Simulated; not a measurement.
Input (wB97X-V/def2-TZVP):

Input:
```yaml
crystal:
  periodic: [false, false, false]
  atoms:
    - {symbol: S, position_ang: [0.00772624, -0.71426207, 0.01342400]}
    - {symbol: S, position_ang: [1.69691910, 0.37510159, -0.02943034]}
    - {symbol: S, position_ang: [-1.70464534, 0.33916048, 0.01600634]}
basis:
  gaussian:
    orbitals: def2-TZVP
hamiltonian:
  xc: {name: wB97X-V}
total_charge: -1
magnetization: {spin_polarized: true, initial_magnetization: 1}
relax: {f_tol: 0.003, max_steps: 100}
```

Output:

```
Functional definition: wB97X-V
integrals: 0.06 GiB planned
813 factors; their error is unknown
integrals: 0.09 GiB planned
156 factors; integrals over basis functions are off by at most 7.6e-6 eV
mean field: 0.72 GiB planned
mean field evaluation 1: about -32500.9022 eV, gradient 2.2e1 eV
mean field evaluation 2: about -32500.7241 eV, gradient 2.5e1 eV
mean field evaluation 4: about -32503.7033 eV, gradient 7.2e-1 eV
mean field evaluation 8: about -32503.7571 eV, gradient 9.0e-2 eV
mean field evaluation 16: about -32503.7572 eV, gradient 1.2e-4 eV
mean field -32503.75716427 eV, -1194.4910439489 hartree, gradient 1.5e-5 eV, S^2 0.757769; 1 other end points of the search recorded, 0 dependent functions left out
the calculation of the forces begins
reference -32503.75716301 eV, -1194.4910439029 hartree; 25, 24 occupied and 86, 87 virtual orbitals, 813 factors
relax step   1: F+E_penalty+E_count = -32503.75716427 eV  Δ(F+E_penalty+E_count) = +0.000e0 eV  max|allowed force component| = 6.818e-1 eV/Å  Δτ_max = 0.0000 Å  (56 SCF iters, accepted)
these checks for a lower state are left out or cut short: starts, cluster_reference, orbital_swaps, neighbouring_geometries, increment
integrals: 0.06 GiB planned
813 factors; their error is unknown
integrals: 0.09 GiB planned
156 factors; integrals over basis functions are off by at most 7.1e-6 eV
mean field: 0.72 GiB planned
mean field evaluation 32: about -32503.7803 eV, gradient 8.2e-6 eV
mean field -32503.78025887 eV, -1194.4918926598 hartree, gradient 8.2e-6 eV, S^2 0.757656; 0 other end points of the search recorded, 0 dependent functions left out
the calculation of the forces begins
reference -32503.78025763 eV, -1194.4918926143 hartree; 25, 24 occupied and 86, 87 virtual orbitals, 813 factors
relax step   2: F+E_penalty+E_count = -32503.78025887 eV  Δ(F+E_penalty+E_count) = -2.309e-2 eV  max|allowed force component| = 1.696e-1 eV/Å  Δτ_max = 0.0573 Å  (47 SCF iters, accepted)
these checks for a lower state are left out or cut short: starts, cluster_reference, orbital_swaps, neighbouring_geometries, increment
integrals: 0.06 GiB planned
813 factors; their error is unknown
integrals: 0.09 GiB planned
156 factors; integrals over basis functions are off by at most 7.3e-6 eV
mean field: 0.72 GiB planned
mean field -32503.78436055 eV, -1194.4920433938 hartree, gradient 2.3e-5 eV, S^2 0.757723; 0 other end points of the search recorded, 0 dependent functions left out
the calculation of the forces begins
reference -32503.78435931 eV, -1194.4920433482 hartree; 25, 24 occupied and 86, 87 virtual orbitals, 813 factors
relax step   3: F+E_penalty+E_count = -32503.78436055 eV  Δ(F+E_penalty+E_count) = -4.102e-3 eV  max|allowed force component| = 6.118e-3 eV/Å  Δτ_max = 0.0222 Å  (45 SCF iters, accepted)
these checks for a lower state are left out or cut short: starts, cluster_reference, orbital_swaps, neighbouring_geometries, increment
integrals: 0.06 GiB planned
813 factors; their error is unknown
integrals: 0.09 GiB planned
156 factors; integrals over basis functions are off by at most 7.3e-6 eV
mean field: 0.72 GiB planned
mean field -32503.78436572 eV, -1194.4920435839 hartree, gradient 4.0e-5 eV, S^2 0.757721; 0 other end points of the search recorded, 0 dependent functions left out
the calculation of the forces begins
reference -32503.78436448 eV, -1194.4920435383 hartree; 25, 24 occupied and 86, 87 virtual orbitals, 813 factors
relax step   4: F+E_penalty+E_count = -32503.78436572 eV  Δ(F+E_penalty+E_count) = -5.173e-6 eV  max|allowed force component| = 9.445e-5 eV/Å  Δτ_max = 0.0007 Å  (35 SCF iters, accepted)
integrals: 0.06 GiB planned
813 factors; their error is unknown
integrals: 0.09 GiB planned
156 factors; integrals over basis functions are off by at most 7.3e-6 eV
mean field: 0.72 GiB planned
mean field evaluation 64: about -32503.7844 eV, gradient 5.2e-5 eV
mean field -32503.78436572 eV, -1194.4920435839 hartree, gradient 4.0e-5 eV, S^2 0.757721; 1 other end points of the search recorded, 0 dependent functions left out
the calculation of the forces begins
reference -32503.78436448 eV, -1194.4920435383 hartree; 25, 24 occupied and 86, 87 virtual orbitals, 813 factors
Total energy: -32503.78436448 eV, -1194.4920435383 hartree
Atom 0 at     0.007693    -0.711168     0.013366 Å, force     0.000000    -0.000016     0.000000 eV/Å
Atom 1 at     1.660100     0.373165    -0.028909 Å, force    -0.000094     0.000007     0.000001 eV/Å
Atom 2 at    -1.667793     0.338003     0.015543 Å, force     0.000094     0.000009    -0.000001 eV/Å
Dipole moment:     0.002643    -0.244344     0.004592 e Å
```

It need not be the lowest isomer of its formula.
